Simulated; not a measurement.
Species: La2+. Configuration: [Xe] 5d1 (the NIST ground configuration). Calculated with a radial shooting solver on a logarithmic mesh with Libxc functionals: scalar-relativistic Kohn-Sham, exchange-only LDA, spin-polarised, spherical densities, finite nucleus; open shells are filled with parallel spins first (spin-orbit coupling, left out, can overturn this in heavy ions); Fermi nuclear charge, rms radius 4.855 fm.

Local quantities along the radius. ELF = 1/(1 + alpha^2) is the electron localisation function; alpha = (tau - tau_W)/tau_unif compares the Pauli kinetic energy density with that of the uniform gas (summed over spins). tau is taken from the large components.

```
   r/bohr * ELF (the largest magnitude, 0.999, reaches the edge; | marks zero)
 0.001013 |                                                      *
 0.001179 |                                                      *
 0.001362 |                                                      *
 0.001573 |                                                      *
 0.001817 |                                                      *
 0.002115 |                                                      *
 0.002443 |                                                      *
 0.002821 |                                                      *
 0.003284 |                                                      *
 0.003793 |                                                      *
  0.00438 |                                                      *
 0.005058 |                                                      *
 0.005889 |                                                      *
 0.006801 |                                                      *
 0.007854 |                                                      *
 0.009143 |                                                      *
  0.01056 |                                                     *
  0.01219 |                                                     *
  0.01408 |                                                    *
   0.0164 |                                                   *
  0.01894 |                                               *
  0.02187 |                                         *
  0.02546 |                                *
   0.0294 |                       *
  0.03395 |                  *
  0.03921 |                 *
  0.04565 |                     *
  0.05272 |                            *
  0.06089 |                                   *
  0.07088 |                                       *
  0.08186 |                                        *
  0.09454 |                                    *
   0.1092 |                            *
   0.1271 |                   *
   0.1468 |                 *
   0.1695 |                       *
   0.1974 |                                 *
   0.2279 |                                       *
   0.2632 |                                         *
    0.304 |                                   *
   0.3539 |                    *
   0.4087 |          *
    0.472 |               *
   0.5495 |                                *
   0.6346 |                                         *
   0.7329 |                                        *
   0.8464 |                                 *
   0.9854 |                   *
    1.138 |             *
    1.314 |                   *
     1.53 |                                  *
    1.767 |                                         *
    2.041 |                                         *
    2.357 |                                  *
    2.744 |                    *
    3.169 |        *
    3.659 |   *
     4.26 |*
     4.92 *
    5.682 *
    6.562 *
    7.639 *
    8.822 *
```

On this mesh the ELF has minima near r = 0.039, 0.15, 0.41, 1.1 bohr, which separate the shells, and maxima near 0.082 (0.74), 0.26 (0.76), 0.63 (0.76), 1.8 (0.76).

Cost: the run behind this took 0.27 s (wall time) on one thread (processor not recorded).
